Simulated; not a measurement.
Worked example: CH4CdS2 + Si(OH)2 → Cd(SH)2 + CH4O2Si

Gas-phase species: CH4CdS2 `C[S][Cd][SH]`, singlet; Si(OH)2, singlet; Cd(SH)2, singlet; CH4O2Si `CO[Si]O`, singlet. The partners trade CH3 for H: S–CH3 and O–H bonds give way to S–H and O–CH3.

Shapes, held fixed at every level: PBE0-D4/def2-TZVP. Flexible molecules stand in one conformer, not always the lowest. Programs: an electronic-structure code. The zero-point and thermal change to 298 K, harmonic and unscaled (PBE0-D4/def2-TZVP), is -4.1 kJ/mol.

At CCSD(T)/def2-TZVPP; 1 Eh = 2625.50 kJ/mol:

| species | energy (Eh) |
| --- | --- |
| CH4CdS2 | -1003.520576 |
| Si(OH)2 | -440.594606 |
| Cd(SH)2 | -964.291239 |
| CH4O2Si | -479.813933 |

Work out ΔH(298 K) of the reaction at this level.


1. Products less reactants: (-964.291239) + (-479.813933) − [(-1003.520576) + (-440.594606)] = 0.010010 Eh = +26.3 kJ/mol.
2. With the thermal change: +26.3 + (-4.1) = +22.2 kJ/mol.

Other levels give +6.0 (CCSD/def2-SVP) to +28.9 kJ/mol (MP2/def2-TZVPP). No measured value is set beside it here. For atoms past krypton def2 sets carry core potentials with scalar relativity. Outer-core shells of Cd are correlated, in sets that cover them unevenly.

Cost: 28 timed runs behind this (inputs of 5 to 8 atoms) took 0.35 s to 2.3 min of wall time each (median 2.6 s), on 2 to 4 threads of AMD EPYC 7B13 (where recorded). Some hosts were shared, so the times are rough. The program was a development build.
